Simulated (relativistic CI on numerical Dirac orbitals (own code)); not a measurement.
# At49+: sensitivity of the levels to the model

Base calculation: Dirac-Coulomb-Breit CI, KLI orbitals optimised for each configuration, a model potential for QED, unscaled Slater integrals.

CI space (outside the closed core [Ar] 3d10): 4s2 4p6, 4s2 4p5 4d, 4s2 4p5 4f, 4s 4p6 4d, 4s 4p6 4f, 4p6 4d 4f, 4s2 4p5 5s, 4s2 4p5 5p, 4s2 4p5 5d, 4s 4p6 5s, 4s2 4p5 5f, 4s 4p6 5p, 4s2 4p5 5g, 4s 4p6 5d, 4p6 4f 5s, 4s 4p6 5f, 4s2 4p5 6s, 4s2 4p5 6p, 4s 4p6 5g, 4s2 4p5 6d, 4s2 4p5 6f, 4p6 4d2, 4p5 4d3, 4p5 4d2 4f, 4p5 4d2 5s, 4p5 4d2 5p, 4p6 4f2, 4p5 4d 4f2, 4p5 4f3, 4p5 4f2 5s, 4p5 4f2 5p, 4p6 4d 5s, 4p5 4d 4f 5s, 4p5 4d 5s2, 4p5 4d 5s 5p. Double excitations out of closed p, d and f shells are left out; levels of such configurations are missing from the list, as are those of other unlisted configurations, and high levels can miss mixing partners. These lack a partner that the ground configuration has and come out too high: 4s2 4p5 5d, 4s2 4p5 5f, 4s2 4p5 5g, 4s2 4p5 6s, 4s2 4p5 6p.

Variants: (1) valence Slater integrals scaled by 0.9; (2) Breit term removed. Shifts of the energy above 4s2 4p6 1S_0, in eV, for the lowest level and the first level of each name with at least 55 % of one term (blank where a level changes its place among those of its configuration and J or its character, or is not in the variant):

| Level | Base | Δ(1) | Δ(2) |
| --- | --- | --- | --- |
| 4s2 4p6 1S_0 | 0.000 | 0.000 | 0.000 |
| 4s2 4p5 4d 3P°_0 | 187.967 | +1.191 | +0.561 |
| 4s2 4p5 4d 3P°_1 | 194.520 | +0.687 | +0.686 |
| 4s2 4p5 4d 3F°_3 | 197.302 | +0.276 | +0.755 |
| 4s2 4p5 4d 3F°_4 | 233.359 | +0.669 | +1.566 |
| 4s2 4p5 4d 3D°_3 | 243.272 | -0.351 | +1.462 |
| 4s2 4p5 4d 3F°_2 | 389.950 | +0.538 | +2.704 |
| 4s2 4p5 4f 3D_1 | 463.908 | +1.565 | +1.879 |
| 4s2 4p5 4f 3D_2 | 471.250 | +0.919 | +2.070 |
| 4s2 4p5 4f 3G_4 | 474.202 | +0.195 | +2.139 |
| 4s2 4p5 4f 3F_3 | 478.072 | -0.125 | +2.057 |
| 4s2 4p5 4f 3G_5 | 482.696 | +0.431 | +2.665 |
| 4s2 4p5 4f 3F_4 | 491.267 | -0.422 | +2.557 |
| 4s2 4p5 4f 1D_2 | 493.003 | -0.710 | +2.389 |

At this charge energies of transitions that change n are usually good to better than 1 %, and those within a shell (Δn = 0) to a few per cent.

Ionisation energy from the two ground configurations alone: base 2840.63 eV; Breit term removed 2843.51 eV. The NIST ASD value (theoretical) is 2841 eV.

LS names give the leading component of a level, which can be under half, so a name can repeat, a term be missing and a line seem to break the LS rules.

Cost: 3 timed runs behind this took 3.5 to 6.8 s of wall time each, on one thread of Arm Neoverse N1. The hosts were shared with other jobs, which can slow a run.
